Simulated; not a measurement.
C$_{2}$H$_{6}$AlFSi$_{2}$ (`C=[C]1[AlH][SiH2][SiH]1F`). Charge 0, multiplicity 1.

| atom | x (Å) | y (Å) | z (Å) |
| --- | --- | --- | --- |
| C1 | -0.110 | 1.614 | 1.541 |
| C2 | 0.158 | 0.836 | 0.486 |
| Al3 | -0.543 | 0.924 | -1.346 |
| Si4 | -0.410 | -1.523 | -1.427 |
| Si5 | 0.840 | -0.899 | 0.465 |
| F6 | 0.702 | -1.700 | 1.852 |
| H7 | -0.567 | 2.599 | 1.442 |
| H8 | 0.103 | 1.312 | 2.567 |
| H9 | -1.024 | 2.179 | -2.188 |
| H10 | -1.707 | -2.157 | -1.054 |
| H11 | 0.264 | -2.333 | -2.475 |
| H12 | 2.294 | -0.851 | 0.136 |

List the harmonic frequencies (cm⁻¹, unscaled) at PBE0-D4/def2-TZVP. (Best estimate.)

Computed: 58, 129, 151, 187, 264, 307, 327, 369, 434, 478, 486, 504, 565, 607, 626, 711, 785, 797, 878, 912, 1033, 1121, 1459, 1647, 1920, 2184, 2194, 2224, 3087, 3158.

Is this a minimum?

Yes, all 30 modes are real.

Give the ideal-gas thermochemistry at 298.15 K and 1 bar (rigid rotor, harmonic oscillator; point group C1, symmetry number 1).

Zero-point energy 177.1 kJ/mol; H(298) − E = 203.3 kJ/mol; entropy 387.1 J/(mol·K), of which translation 169.8, rotation 120.2, vibration 97.1; G(298) − E = 87.9 kJ/mol. Modes under 100 cm⁻¹ are hindered rotations or soft bends, so the harmonic entropy is rough.

Rotational constants (cm⁻¹)?

0.07217, 0.06052, 0.03532.

Wall-clock times of runs on this molecule (12 atoms): PBE0-D4/def2-TZVP relaxation, 60 s; PBE0-D4/def2-TZVP vibrational analysis, 3.9 min. They ran on 4 threads of AMD EPYC 7B13. The hosts were shared, and the program was a development build.
